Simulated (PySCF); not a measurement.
C4H7FO, SMILES OC[C@H]1C[C@@H]1F. Atoms are numbered in the order given.

```xyz
13

O      2.4015     0.5844     0.2093
C      1.4244    -0.1269    -0.5012
C      0.1281    -0.2802     0.2507
C     -0.7407     0.9273     0.5186
C     -1.1834    -0.1207    -0.4370
F     -2.2011    -0.9371    -0.0665
H      2.5566     0.1271     1.0422
H      1.7864    -1.1264    -0.8160
H      1.2452     0.4457    -1.4259
H      0.1225    -1.0383     1.0432
H     -0.4153     1.8955     0.1282
H     -1.2636     0.9646     1.4772
H     -1.2044     0.0940    -1.5116
```

The structure is a stationary point at PBE0-D3(BJ)/def2-SVP. The values are those of a single conformer.

Vertical ionisation energy (IE) and electron affinity (EA) in eV. Rows of orbital energies are one-electron estimates. Where ΔSCF, EOM or ADC give a negative EA the extra electron is unbound and the value depends on the basis.

```
level                                          IE     EA
-------------------------------------------  ----  -----
−ε(HOMO), −ε(LUMO), B3LYP/def2-TZVP (PySCF)  7.64  -0.54
−ε(HOMO), −ε(LUMO), PBE/def2-TZVP (PySCF)    6.27  -0.05
```
